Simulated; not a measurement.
Basis sets compared for [Fe(1,7-C2B9H11)2]2- (C₄H₂₂B₁₈Fe²⁻). Charge -2, multiplicity 1. Geometry r2SCAN-D4/def2-SVP. The program on 2 threads of AMD EPYC 7R13 on a shared host and a share (18 GiB) of an NVIDIA H100 80GB HBM3; times are rough, and most runs start from earlier orbitals.

```csv
atom,x (Å),y (Å),z (Å)
B1,0.818,3.707,-1.016
B2,2.007,2.632,-0.242
B3,1.473,2.304,-1.896
B4,-0.792,3.233,-0.398
B5,1.638,0.950,-0.738
B6,-0.250,2.682,-1.996
B7,-0.573,1.867,0.754
B8,-1.119,1.537,-0.920
B9,0.615,3.215,0.678
B10,-0.785,-3.708,1.039
B11,0.371,-2.682,1.920
B12,-1.357,-2.307,1.978
B13,-0.729,-3.201,-0.675
B14,-0.173,-0.980,1.771
B15,-2.038,-2.634,0.381
B16,0.467,-1.864,-0.829
B17,-1.284,-1.487,-0.775
B18,0.756,-3.244,0.290
C19,0.286,1.077,-1.754
C20,1.095,1.575,0.744
C21,-1.586,-1.050,0.836
C22,1.024,-1.619,0.751
Fe23,-0.023,0.000,-0.016
H24,0.218,0.443,-2.643
H25,1.613,1.303,1.670
H26,1.102,4.843,-1.334
H27,3.139,2.929,0.066
H28,2.190,2.353,-2.869
H29,-1.688,4.041,-0.270
H30,2.594,0.227,-0.889
H31,-0.736,3.005,-3.057
H32,-1.231,1.841,1.771
H33,-2.232,1.256,-1.300
H34,0.787,3.936,1.636
H35,-2.428,-0.397,1.083
H36,2.077,-1.380,0.934
H37,-1.021,-4.845,1.391
H38,1.032,-3.015,2.878
H39,-2.034,-2.356,2.979
H40,-0.931,-3.987,-1.578
H41,0.024,-0.281,2.737
H42,-3.209,-2.923,0.273
H43,1.205,-1.840,-1.790
H44,-2.006,-1.168,-1.692
H45,1.696,-3.987,0.116
```

Single mean-field runs in def2-SVP, def2-TZVP are fitted with def2-universal-jkfit. A multiply charged anion in the gas phase is held together partly by the finite basis. At PBE-D4/def2-SVP, PBE-D4/def2-TZVP, PBE0-D4/def2-SVP, PBE0-D4/def2-TZVP the highest occupied level of the charge -2 singlet lies above zero (up to 2.22 eV). The electron is either unbound and held by the finite basis, or the level is raised by self-interaction error. The restricted singlet is unstable towards broken spin symmetry in Hartree–Fock (as tested in another run); at PBE-D4/def2-TZVP, PBE0-D4/def2-SVP, PBE0-D4/def2-TZVP this wasn't settled. No other spin state of charge -2 was run.

```csv
level,functions,energy (Eh),HOMO (eV),LUMO (eV),wall time
PBE-D4/def2-SVP,449,-1875.5158,2.22,4.47,3.6 s
PBE0-D4/def2-SVP,449,-1875.6468,0.73,5.75,4.4 s
```

Q: Estimate the rows for PBE-D4/def2-TZVP (with forces), PBE0-D4/def2-TZVP.

A: 
| level | functions | energy (Eh) | HOMO (eV) | LUMO (eV) | wall time |
| --- | --- | --- | --- | --- | --- |
| PBE-D4/def2-TZVP (with forces) | 859 | -1876.2959 | 2.06 | 4.31 | 8.6 s |
| PBE0-D4/def2-TZVP | 859 | -1876.4077 | 0.64 | 5.63 | 6.5 s |
